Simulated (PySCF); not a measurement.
PySCF input for Ge(H)3(NMe2) (C2H9GeN), SMILES C[N](C)[GeH3], PBE/def2-TZVP. Geometry optimised at TPSSh-D3(BJ)/def2-SVP.

```python
import numpy as np
from pyscf import gto, scf, dft, lo
from pyscf.data import radii
from pyscf.prop.polarizability import rks as pol

mol = gto.M(
    atom='''
    Ge    0.97900095   -0.00934274   -0.00000000
    N    -0.84896870    0.24201305   -0.00000000
    C    -1.58798117   -0.04601052    1.21509816
    C    -1.58798117   -0.04601052   -1.21509816
    H     1.41481457   -1.49978285   -0.00000001
    H     1.51877808    0.66364492    1.27345038
    H     1.51877808    0.66364493   -1.27345038
    H    -2.53290194    0.52869477    1.22769281
    H    -1.85423748   -1.11942710    1.33243283
    H    -1.00378371    0.25548007    2.09873880
    H    -1.85423749   -1.11942710   -1.33243282
    H    -2.53290195    0.52869477   -1.22769280
    H    -1.00378371    0.25548007   -2.09873880
    ''',
    basis='def2-TZVP',
    charge=0,
    spin=0,
    symmetry=True,
    max_memory=1600,
    verbose=4,
)
mf = dft.RKS(mol, xc='pbe').density_fit(auxbasis='def2-universal-jkfit')
mf.grids.level = 3
mf.conv_tol = 1e-10
mf.max_cycle = 100
mf.kernel()
mf.analyze()

# [left out here: the lines that compute and print the populations, bond orders and multipoles]
```

Output:

```
PySCF version 2.14.0

[INPUT] verbose = 4
[INPUT] num. atoms = 13
[INPUT] num. electrons = 60
[INPUT] charge = 0
[INPUT] spin (= nelec alpha-beta = 2S) = 0
[INPUT] symmetry True subgroup None
[INPUT] Mole.unit = angstrom
[INPUT] Symbol           X                Y                Z      unit          X                Y                Z       unit  Magmom
[INPUT]  1 Ge     0.979000950000  -0.009342740000   0.000000000000 AA    1.850043671189  -0.017655219853   0.000000000000 Bohr   0.0
[INPUT]  2 N     -0.848968700000   0.242013050000   0.000000000000 AA   -1.604318331328   0.457338383071   0.000000000000 Bohr   0.0
[INPUT]  3 C     -1.587981170000  -0.046010520000   1.215098160000 AA   -3.000849502266  -0.086947281649   2.296202736863 Bohr   0.0
[INPUT]  4 C     -1.587981170000  -0.046010520000  -1.215098160000 AA   -3.000849502266  -0.086947281649  -2.296202736863 Bohr   0.0
[INPUT]  5 H      1.414814570000  -1.499782850000  -0.000000010000 AA    2.673612054344  -2.834178832820  -0.000000018897 Bohr   0.0
[INPUT]  6 H      1.518778080000   0.663644920000   1.273450380000 AA    2.870074615193   1.254107142759   2.406472451423 Bohr   0.0
[INPUT]  7 H      1.518778080000   0.663644930000  -1.273450380000 AA    2.870074615193   1.254107161656  -2.406472451423 Bohr   0.0
[INPUT]  8 H     -2.532901940000   0.528694770000   1.227692810000 AA   -4.786490966980   0.999088318790   2.320003175998 Bohr   0.0
[INPUT]  9 H     -1.854237480000  -1.119427100000   1.332432830000 AA   -3.504001007104  -2.115410635416   2.517933128079 Bohr   0.0
[INPUT] 10 H     -1.003783710000   0.255480070000   2.098738800000 AA   -1.896876300200   0.482787362585   3.966041538998 Bohr   0.0
[INPUT] 11 H     -1.854237490000  -1.119427100000  -1.332432820000 AA   -3.504001026001  -2.115410635416  -2.517933109182 Bohr   0.0
[INPUT] 12 H     -2.532901950000   0.528694770000  -1.227692800000 AA   -4.786490985877   0.999088318790  -2.320003157100 Bohr   0.0
[INPUT] 13 H     -1.003783710000   0.255480070000  -2.098738800000 AA   -1.896876300200   0.482787362585  -3.966041538998 Bohr   0.0

nuclear repulsion = 287.975207758143
point group symmetry = Cs
symmetry origin: [-2.83458924e-09 -2.83458917e-09  3.14954366e-10]
symmetry axis x: [ 1.00000000e+00 -1.20694446e-09 -5.59149037e-10]
symmetry axis y: [-1.20694446e-09 -1.00000000e+00 -1.23226479e-10]
symmetry axis z: [ 5.59149036e-10 -1.23226647e-10  1.00000000e+00]
num. orbitals of irrep A' = 113
num. orbitals of irrep A" = 82
number of shells = 85
number of NR pGTOs = 310
number of NR cGTOs = 195
basis = def2-TZVP
ecp = {}


[settings echo left out]
init E= -2212.29175994793
HOMO (A') = -0.25639951046206  LUMO (A') = -0.0392437986561698  gap/eV = 5.90911
cycle= 1 E= -2212.80082897869  delta_E= -0.509  |g|= 0.955  |ddm|= 2.48
HOMO (A') = -0.0819597786898001  LUMO (A') = -0.0011545449953172  gap/eV = 2.19882
cycle= 2 E= -2212.510059891  delta_E= 0.291  |g|= 1.58  |ddm|= 1.89
HOMO (A') = -0.211970207778265  LUMO (A') = -0.00919834237432025  gap/eV = 5.51770
cycle= 3 E= -2212.8766231613  delta_E= -0.367  |g|= 0.372  |ddm|= 1.65
HOMO (A') = -0.17476101080252  LUMO (A') = -0.00556247020376681  gap/eV = 4.60413
cycle= 4 E= -2212.90558151095  delta_E= -0.029  |g|= 0.0507  |ddm|= 0.298
HOMO (A') = -0.178978231684198  LUMO (A') = -0.00967860976147575  gap/eV = 4.60688
cycle= 5 E= -2212.90596353372  delta_E= -0.000382  |g|= 0.0244  |ddm|= 0.0679
HOMO (A') = -0.178373905966545  LUMO (A') = -0.00862044816331588  gap/eV = 4.61923
cycle= 6 E= -2212.90611799518  delta_E= -0.000154  |g|= 0.00455  |ddm|= 0.0232
HOMO (A') = -0.178248120359306  LUMO (A') = -0.00834715691699593  gap/eV = 4.62324
cycle= 7 E= -2212.90612227975  delta_E= -4.28e-06  |g|= 0.00121  |ddm|= 0.00386
HOMO (A') = -0.178357675348096  LUMO (A') = -0.00841063196119114  gap/eV = 4.62449
cycle= 8 E= -2212.90612263764  delta_E= -3.58e-07  |g|= 0.000209  |ddm|= 0.0014
HOMO (A') = -0.178350603806173  LUMO (A') = -0.00840587637565722  gap/eV = 4.62443
cycle= 9 E= -2212.90612265012  delta_E= -1.25e-08  |g|= 3.92e-05  |ddm|= 0.000243
HOMO (A') = -0.178351753410809  LUMO (A') = -0.008406543483456  gap/eV = 4.62444
cycle= 10 E= -2212.90612265057  delta_E= -4.5e-10  |g|= 6.7e-06  |ddm|= 4.62e-05
HOMO (A') = -0.178351693361599  LUMO (A') = -0.00840648170906794  gap/eV = 4.62444
cycle= 11 E= -2212.90612265057  delta_E= -9.09e-13  |g|= 1.98e-06  |ddm|= 8.64e-06
HOMO (A') = -0.178351382336984  LUMO (A') = -0.00840642956600092  gap/eV = 4.62444
Extra cycle  E= -2212.90612265058  delta_E= -1.09e-11  |g|= 2.53e-06  |ddm|= 5.43e-06
converged SCF energy = -2212.90612265058
**** SCF Summaries ****
Total Energy =                       -2212.906122650582802
Nuclear Repulsion Energy =             287.975207758142687
One-electron Energy =                -3650.373844942958385
Two-electron Energy =                 1149.492514534232896
Two-electron Coulomb Energy =         1249.125126159086903
DFT Exchange-Correlation Energy =      -99.632611624854079
[...]
pop of  0 Ge 4dx2-y2      0.00341
pop of  0 Ge 5dxy         0.00400
pop of  0 Ge 5dyz         0.00058
pop of  0 Ge 5dz^2        0.00073
pop of  0 Ge 5dxz         0.00036
pop of  0 Ge 5dx2-y2      0.00081
pop of  0 Ge 6dxy         0.00085
pop of  0 Ge 6dyz         0.00020
pop of  0 Ge 6dz^2        0.00029
pop of  0 Ge 6dxz         0.00070
pop of  0 Ge 6dx2-y2      0.00033
pop of  0 Ge 4f-3         0.00041
pop of  0 Ge 4f-2         0.00005
pop of  0 Ge 4f-1         0.00074
pop of  0 Ge 4f+0         0.00002
pop of  0 Ge 4f+1         0.00046
pop of  0 Ge 4f+2         0.00003
pop of  0 Ge 4f+3         0.00084
pop of  1 N 1s            1.99990
pop of  1 N 2s            1.30001
pop of  1 N 3s            0.00267
pop of  1 N 4s            0.00079
pop of  1 N 5s            0.00006
pop of  1 N 2px           1.22184
pop of  1 N 2py           1.70502
pop of  1 N 2pz           1.10111
pop of  1 N 3px           0.00111
pop of  1 N 3py           0.01564
pop of  1 N 3pz           0.00125
pop of  1 N 4px           0.00045
pop of  1 N 4py           0.00030
pop of  1 N 4pz           0.00008
pop of  1 N 3dxy          0.00111
pop of  1 N 3dyz          0.00083
pop of  1 N 3dz^2         0.00080
pop of  1 N 3dxz          0.00059
pop of  1 N 3dx2-y2       0.00160
pop of  1 N 4dxy          0.00017
pop of  1 N 4dyz          0.00009
pop of  1 N 4dz^2         0.00010
pop of  1 N 4dxz          0.00014
pop of  1 N 4dx2-y2       0.00025
pop of  1 N 4f-3          0.00022
pop of  1 N 4f-2          0.00001
pop of  1 N 4f-1          0.00015
pop of  1 N 4f+0          0.00009
pop of  1 N 4f+1          0.00036
pop of  1 N 4f+2          0.00013
pop of  1 N 4f+3          0.00023
pop of  2 C 1s            1.99985
pop of  2 C 2s            1.03238
pop of  2 C 3s            0.00242
pop of  2 C 4s            0.00089
pop of  2 C 5s            0.00005
pop of  2 C 2px           1.08301
pop of  2 C 2py           1.12773
pop of  2 C 2pz           0.98062
pop of  2 C 3px           0.00214
pop of  2 C 3py           0.00309
pop of  2 C 3pz           0.00330
pop of  2 C 4px           0.00059
pop of  2 C 4py           0.00031
pop of  2 C 4pz           0.00047
pop of  2 C 3dxy          0.00139
pop of  2 C 3dyz          0.00211
pop of  2 C 3dz^2         0.00107
pop of  2 C 3dxz          0.00143
pop of  2 C 3dx2-y2       0.00114
pop of  2 C 4dxy          0.00013
pop of  2 C 4dyz          0.00008
pop of  2 C 4dz^2         0.00021
pop of  2 C 4dxz          0.00018
pop of  2 C 4dx2-y2       0.00008
pop of  2 C 4f-3          0.00063
pop of  2 C 4f-2          0.00005
pop of  2 C 4f-1          0.00023
pop of  2 C 4f+0          0.00005
pop of  2 C 4f+1          0.00081
pop of  2 C 4f+2          0.00004
pop of  2 C 4f+3          0.00015
pop of  3 C 1s            1.99985
pop of  3 C 2s            1.03238
pop of  3 C 3s            0.00242
pop of  3 C 4s            0.00089
pop of  3 C 5s            0.00005
pop of  3 C 2px           1.08301
pop of  3 C 2py           1.12773
pop of  3 C 2pz           0.98062
pop of  3 C 3px           0.00214
pop of  3 C 3py           0.00309
pop of  3 C 3pz           0.00330
pop of  3 C 4px           0.00059
pop of  3 C 4py           0.00031
pop of  3 C 4pz           0.00047
pop of  3 C 3dxy          0.00139
pop of  3 C 3dyz          0.00211
pop of  3 C 3dz^2         0.00107
pop of  3 C 3dxz          0.00143
pop of  3 C 3dx2-y2       0.00114
pop of  3 C 4dxy          0.00013
pop of  3 C 4dyz          0.00008
pop of  3 C 4dz^2         0.00021
pop of  3 C 4dxz          0.00018
pop of  3 C 4dx2-y2       0.00008
pop of  3 C 4f-3          0.00063
pop of  3 C 4f-2          0.00005
pop of  3 C 4f-1          0.00023
pop of  3 C 4f+0          0.00005
pop of  3 C 4f+1          0.00081
pop of  3 C 4f+2          0.00004
pop of  3 C 4f+3          0.00015
pop of  4 H 1s            1.07465
pop of  4 H 2s            0.00481
pop of  4 H 3s            0.00149
pop of  4 H 2px           0.00021
pop of  4 H 2py           0.00213
pop of  4 H 2pz           0.00004
pop of  5 H 1s            1.04798
pop of  5 H 2s            0.00302
pop of  5 H 3s            0.00054
pop of  5 H 2px           0.00029
pop of  5 H 2py           0.00045
pop of  5 H 2pz           0.00146
pop of  6 H 1s            1.04798
pop of  6 H 2s            0.00302
pop of  6 H 3s            0.00054
pop of  6 H 2px           0.00029
pop of  6 H 2py           0.00045
pop of  6 H 2pz           0.00146
pop of  7 H 1s            0.88252
pop of  7 H 2s            0.00365
pop of  7 H 3s            0.00255
pop of  7 H 2px           0.00046
pop of  7 H 2py           0.00022
pop of  7 H 2pz           0.00012
pop of  8 H 1s            0.90597
pop of  8 H 2s            0.00421
pop of  8 H 3s            0.00267
pop of  8 H 2px           0.00012
pop of  8 H 2py           0.00069
pop of  8 H 2pz           0.00016
pop of  9 H 1s            0.87603
pop of  9 H 2s            0.00362
pop of  9 H 3s            0.00244
pop of  9 H 2px           0.00018
pop of  9 H 2py           0.00012
pop of  9 H 2pz           0.00049
pop of  10 H 1s           0.90597
pop of  10 H 2s           0.00421
pop of  10 H 3s           0.00267
pop of  10 H 2px          0.00012
pop of  10 H 2py          0.00069
pop of  10 H 2pz          0.00016
pop of  11 H 1s           0.88252
pop of  11 H 2s           0.00365
pop of  11 H 3s           0.00255
pop of  11 H 2px          0.00046
pop of  11 H 2py          0.00022
pop of  11 H 2pz          0.00012
pop of  12 H 1s           0.87603
pop of  12 H 2s           0.00362
pop of  12 H 3s           0.00244
pop of  12 H 2px          0.00018
pop of  12 H 2py          0.00012
pop of  12 H 2pz          0.00049
 [note: PySCF takes these on meta-Lowdin orbitals]
 ** Mulliken atomic charges  **
charge of    0Ge =      0.41361
charge of    1N =     -0.35710
charge of    2C =     -0.24663
charge of    3C =     -0.24663
charge of    4H =     -0.08334
charge of    5H =     -0.05373
charge of    6H =     -0.05373
charge of    7H =      0.11048
charge of    8H =      0.08618
charge of    9H =      0.11712
charge of   10H =      0.08618
charge of   11H =      0.11048
charge of   12H =      0.11712
Dipole moment(X, Y, Z, Debye): -0.40653, -0.20183, -0.00000
Mulliken charges [ 0.1281 -0.1979 -0.2831 -0.2831 -0.0315 -0.0054 -0.0054  0.1149  0.1009
  0.1233  0.1009  0.1149  0.1233] spin [0. 0. 0. 0. 0. 0. 0. 0. 0. 0. 0. 0. 0.]
lowdin charges [ 0.3281 -0.0966 -0.3618 -0.3618 -0.068  -0.0548 -0.0548  0.114   0.1019
  0.119   0.1019  0.114   0.119 ] spin [0. 0. 0. 0. 0. 0. 0. 0. 0. 0. 0. 0. 0.]
meta_lowdin charges [ 0.4136 -0.3571 -0.2466 -0.2466 -0.0833 -0.0537 -0.0537  0.1105  0.0862
  0.1171  0.0862  0.1105  0.1171] spin [0. 0. 0. 0. 0. 0. 0. 0. 0. 0. 0. 0. 0.]
IAO charges [ 0.5356 -0.4305 -0.3145 -0.3145 -0.1094 -0.0793 -0.0793  0.139   0.1117
  0.1452  0.1117  0.139   0.1452] spin [0. 0. 0. 0. 0. 0. 0. 0. 0. 0. 0. 0. 0.]
bond order Ge1-N2: Mayer 1.053, Wiberg (Lowdin) 1.227
bond order Ge1-C3: Mayer 0.020, Wiberg (Lowdin) 0.179
bond order N2-C3: Mayer 1.010, Wiberg (Lowdin) 1.384
bond order Ge1-C4: Mayer 0.020, Wiberg (Lowdin) 0.179
bond order N2-C4: Mayer 1.010, Wiberg (Lowdin) 1.384
bond order C3-C4: Mayer 0.009, Wiberg (Lowdin) 0.190
bond order Ge1-H5: Mayer 0.892, Wiberg (Lowdin) 0.959
bond order Ge1-H6: Mayer 0.930, Wiberg (Lowdin) 0.954
bond order Ge1-H7: Mayer 0.930, Wiberg (Lowdin) 0.954
bond order C3-H8: Mayer 0.959, Wiberg (Lowdin) 0.913
bond order C3-H9: Mayer 0.952, Wiberg (Lowdin) 0.921
bond order C3-H10: Mayer 0.960, Wiberg (Lowdin) 0.910
bond order C4-H11: Mayer 0.952, Wiberg (Lowdin) 0.921
bond order C4-H12: Mayer 0.959, Wiberg (Lowdin) 0.913
bond order C4-H13: Mayer 0.960, Wiberg (Lowdin) 0.910
dipole / D [-0.4065 -0.2018 -0.    ] traceless quadrupole (Buckingham) / D A [[ 1.1182  0.5665  0.    ]
 [ 0.5665 -2.7537 -0.    ]
 [ 0.     -0.      1.6355]]
ESP charges [ 0.1325 -0.0086 -0.4866 -0.4866 -0.0335 -0.0258 -0.0258  0.1537  0.1524
  0.161   0.1524  0.1537  0.161 ]
Isotropic polarizability 68.2452974879
Polarizability anisotropy 14.5931701815
```

The calculation finished and met its thresholds.

Cost: around 2.3 core-minutes (rough).
